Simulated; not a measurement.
## Abstraction of F: Si2H3F3 + SiH(CH3)F → SiH(SiH2)F2 + SiH(CH3)F2

Species: Si2H3F3 `F[SiH2][SiH](F)F`, singlet; SiH(CH3)F, doublet; SiH(SiH2)F2, doublet; SiH(CH3)F2, singlet. A radical takes F: the energy is the difference in strength between two Si–F bonds in different surroundings.

Shapes, held fixed at every level: PBE0-D4/def2-TZVP. Flexible molecules stand in one conformer, not always the lowest. Programs: an electronic-structure code. Electronic energies: no zero-point or thermal term.

Estimate ΔE of this reaction.

The highest level, CCSD(T)/CBS estimate, gives ΔE = -74.7 kJ/mol; the levels span -77.2 to -67.7. The column of differences is taken from that level and isn't an error. No measured value is set beside it here. Open shells run unrestricted unless RO is named. The CBS estimate extrapolates MP2 from def2-TZVPP and def2-QZVPP and adds CCSD(T) − MP2 in the triple-zeta set, cores frozen. Core time is wall time times threads, on shared x86 and Arm servers, and rough.

```json
{"level": "PBE-D4/def2-TZVPP", "kind": "GGA", "ΔE (kJ/mol)": "-67.7", "less CCSD(T)/CBS estimate": "+7.0", "core time (sum over the molecules)": "26 s"}
{"level": "r2SCAN-D4/def2-TZVPP", "kind": "meta-GGA", "ΔE (kJ/mol)": "-75.3", "less CCSD(T)/CBS estimate": "-0.6", "core time (sum over the molecules)": "58 s"}
{"level": "PBE0-D4/def2-TZVPP", "kind": "global hybrid", "ΔE (kJ/mol)": "-72.0", "less CCSD(T)/CBS estimate": "+2.7", "core time (sum over the molecules)": "32 s"}
{"level": "wB97X-V/def2-TZVPP", "kind": "range-separated hybrid", "ΔE (kJ/mol)": "-69.3", "less CCSD(T)/CBS estimate": "+5.4", "core time (sum over the molecules)": "97 s"}
{"level": "CCSD(T)/def2-TZVPP", "kind": "coupled cluster or CI", "ΔE (kJ/mol)": "-77.2", "less CCSD(T)/CBS estimate": "-2.5", "core time (sum over the molecules)": "20 min"}
{"level": "CCSD/def2-TZVPP", "kind": "coupled cluster or CI", "ΔE (kJ/mol)": "-77.0", "less CCSD(T)/CBS estimate": "-2.3", "core time (sum over the molecules)": "–"}
{"level": "CCSD(T)/CBS estimate", "kind": "coupled cluster or CI", "ΔE (kJ/mol)": "-74.7", "less CCSD(T)/CBS estimate": "0.0", "core time (sum over the molecules)": "22 min"}
```

Cost: 23 of the runs behind this (inputs of 7 to 8 atoms) needed 1.6 s to 2.3 min of wall time each (median 6 s), on 2 to 4 threads of AMD EPYC 7R13 or Arm Neoverse V2 (where recorded), plus one NVIDIA H100 GPU for 2 of the runs. Of these: PBE-D4/def2-TZVPP single point (4 runs), 1.6 to 6.5 s each on 2 to 4 threads; r2SCAN-D4/def2-TZVPP single point (4 runs), 3.4 to 7.5 s each on 2 to 4 threads; wB97X-V/def2-TZVPP single point (4 runs), 4.8 to 10 s each on 2 to 4 threads; PBE0-D4/def2-TZVP vibrational analysis (3 runs), 52 s to 2.3 min each on 2 threads. This isn't a like-for-like benchmark. Some hosts and some GPUs were shared, so the times are rough. The program was a development build.
